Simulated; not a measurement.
Gas-phase electronic energies from the program, PBE0-D4/def2-TZVP geometries. CCSD(T)/CBS adds triple-zeta CCSD(T) − MP2 to the extrapolated MP2 energy (def2 sets, frozen cores). This one scheme is used for every species. Functionals use def2-TZVPP. Each species was taken in one conformer, which may not be the lowest.

Reaction (silylene formation by 1,1-elimination): `B[SiH](O)OC` → `BOC` + `O[SiH]`

`B[SiH](O)OC`:

Cartesian coordinates in Å:
```
B -1.580 -0.247 1.659
Si 0.072 -0.500 0.541
O 0.118 -1.999 -0.151
O -0.034 0.730 -0.542
C 1.023 1.173 -1.364
H -2.658 -0.484 1.193
H -1.557 0.141 2.790
H 1.390 -0.420 1.227
H -0.681 -2.296 -0.589
H 1.983 1.147 -0.835
H 0.821 2.202 -1.667
H 1.103 0.552 -2.262
```

`BOC`:

```xyz
8

B     0.532    0.888    0.865
O     0.022    0.644   -0.348
C    -0.425   -0.639   -0.736
H     0.624    0.000    1.673
H     0.882    2.010    1.091
H    -0.298   -1.364    0.073
H    -1.481   -0.577   -1.008
H     0.143   -0.962   -1.610
```

`O[SiH]`:

Z-matrix (Å, degrees):
```
O
Si 1 1.657
H 1 0.961 2 114.2
H 2 1.532 1 94.4 3 180.0
```

Task: Is it downhill or uphill in electronic energy at CCSD(T)/CBS, and by how much? (Estimate.)

Result: Computed: Uphill: ΔE = +116.8 kJ/mol.

Task: What do these levels give: r2SCAN-D4, PBE0, CCSD/def2-TZVPP, CCSD(T)/def2-TZVPP, MP2/CBS(def2), CCSD/CBS(def2)? (An estimate is asked.)

Result: Computed: r2SCAN-D4 128.3, PBE0 114.5, CCSD/def2-TZVPP 111.3, CCSD(T)/def2-TZVPP 110.0, MP2/CBS(def2) 129.2, CCSD/CBS(def2) 118.2 kJ/mol.

Largest T1 diagnostic among the species: 0.016.

The D4 term adds +14.1 kJ/mol with B3LYP and +7.8 kJ/mol with PBE0; it sums over pairs of atoms, weighted by their polarisabilities, and B3LYP, whose exchange is more repulsive, gets the larger term. From PBE to PBE0 (25 % exact exchange), in def2-TZVPP and without D4, ΔE moves by +18.1 kJ/mol.

B3LYP here is the variant with VWN-RPA as its local correlation; programs differ in this.

Wall times of runs on species here (4 to 12 atoms): PBE0-D4/def2-TZVPP single point (3 runs), 0.3 to 1.6 s each; r2SCAN-D4/def2-TZVPP single point (3 runs), 0.8 to 2.5 s each; PBE0-D4/def2-TZVP relaxation (3 runs), 2.1 to 32 s each; CCSD(T)/def2-TZVPP single point (3 runs), 1 to 51 s each; PBE0-D4/def2-TZVP vibrational analysis (2 runs), 6 to 28 s each. They ran on 4 threads of various Arm Neoverse and Intel Xeon processors. The hosts were shared, so the times are rough. The program was a development build.
